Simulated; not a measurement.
Basis sets compared for cis-Cu(NCS)2(en)2 (C6H16CuN6S2). Total charge 0; doublet. Geometry PBE-D4/def2-SVP. The program on 2 threads of AMD EPYC 7R13 on a shared host and a share (18 GiB) of an NVIDIA H100 80GB HBM3; times are rough, and most runs start from earlier orbitals.

```tsv
atom	x (Å)	y (Å)	z (Å)
C1	-2.403	-1.055	2.280
C2	-0.715	2.443	-1.609
C3	-0.209	-2.577	-0.347
C4	-1.225	-2.060	-1.370
C5	1.646	1.579	1.300
C6	2.389	1.695	-0.034
Cu7	-0.943	0.269	0.251
N8	-1.820	-0.015	2.103
N9	-0.822	1.239	-1.550
N10	0.470	-1.451	0.301
N11	-2.145	-1.119	-0.712
N12	0.186	1.732	1.183
N13	2.131	0.584	-0.958
S14	-3.181	-2.475	2.407
S15	-0.514	4.047	-1.621
H16	1.288	-1.060	-0.218
H17	0.777	-1.696	1.248
H18	0.485	-3.289	-0.851
H19	-0.755	-3.149	0.432
H20	-0.711	-1.505	-2.182
H21	-1.762	-2.918	-1.834
H22	-2.762	-1.604	-0.033
H23	-2.718	-0.609	-1.395
H24	-0.050	2.646	0.757
H25	-0.274	1.678	2.104
H26	2.061	2.351	1.988
H27	1.853	0.591	1.762
H28	2.157	2.694	-0.478
H29	3.472	1.704	0.211
H30	2.857	0.572	-1.684
H31	1.238	0.759	-1.451
```

Single mean-field runs in def2-TZVP are fitted with def2-universal-jkfit. No other spin state of charge 0 was run. Another isomer (doublet) lies 0.32 eV lower at PBE0-D4/def2-TZVP; other spin states weren't run for this one.

Binding counts from free atoms (C triplet, Cu doublet, N quartet, S triplet, H doublet) in the same basis, without a counterpoise term.

```
           level  functions  energy (Eh)  HOMO (eV)  LUMO (eV)  binding per atom (eV)  wall time
 PBE-D4/def2-SVP        315   -3001.6415      -4.78      -4.03                   4.20      7.5 s
PBE0-D4/def2-SVP        315   -3001.7384      -6.15      -2.97                   4.07        9 s
```

Question: Estimate the rows for PBE-D4/def2-TZVP (with forces), PBE0-D4/def2-TZVP.

Answer: 
| level | functions | energy (Eh) | HOMO (eV) | LUMO (eV) | binding per atom (eV) | wall time |
| --- | --- | --- | --- | --- | --- | --- |
| PBE-D4/def2-TZVP (with forces) | 587 | -3002.7852 | -4.96 | -4.20 | 4.13 | 10 s |
| PBE0-D4/def2-TZVP | 587 | -3002.8643 | -6.32 | -2.97 | 4.00 | 11 s |
